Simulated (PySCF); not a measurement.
# One molecule, a ladder of functionals, a line

Molecule: SMILES [PH2][GeH2][CH]1CCC1, C4H11GeP.

Atom-mapped SMILES (the numbers label the heavy atoms): `[PH2:1][GeH2:2][CH:3]1[CH2:4][CH2:5][CH2:6]1`; H(Xn) means a hydrogen on atom n. Ha(C4), Ha(C5), Ha(C6) are cis to Ge2 on the ring; Hb(C4), Hb(C5), Hb(C6) are trans to Ge2 on the ring.

GIAO shieldings (ppm, equivalent atoms averaged) in PySCF 2.14 on the PBE0-D3(BJ)/def2-SVP geometry, basis pcSseg-1, gas phase, non-relativistic:

| functional | exact exchange (%) | σ(Ge2) | σ(C3) |
| --- | --- | --- | --- |
| BLYP | 0 | 1369.9 | 145.1 |
| BP86 | 0 | 1392.6 | 151.7 |
| PBE | 0 | 1399.4 | 152.4 |
| PBE0 | 25 | 1461.6 | 161.1 |
| mPW1PW91 | 25 | 1454.5 | 160.2 |
| BHandHLYP | 50 | 1496.2 | 162.4 |
| HF | 100 | 1613.1 | 176.3 |

Question: Fit each shielding as a line in the percentage of exact exchange.

Answer: σ(Ge2) = 1391.5 + 2.23 x (rms 10.9 ppm); σ(C3) = 151.0 + 0.26 x (rms 2.9 ppm). The functionals also differ in their semilocal parts, which the line can't hold; Hartree–Fock has no correlation at all.

Question: What does the line predict for B3LYP (20 %), and what does the run give?

Answer: σ(Ge2): 1436.1 predicted, 1421.5 computed; σ(C3): 156.2 predicted, 152.9 computed ppm.

Timing: 8 timed runs behind this (inputs of 17 atoms) took 15 to 35 s of wall time each (median 27 s), on one thread (processor not recorded). For example: HF/pcSseg-1 NMR shielding, 15 s; BHandHLYP/pcSseg-1 NMR shielding, 25 s; B3LYP/pcSseg-1 NMR shielding, 26 s; PBE0/pcSseg-1 NMR shielding, 28 s; BLYP/pcSseg-1 NMR shielding, 35 s; PBE/pcSseg-1 NMR shielding, 35 s. This isn't a like-for-like benchmark.
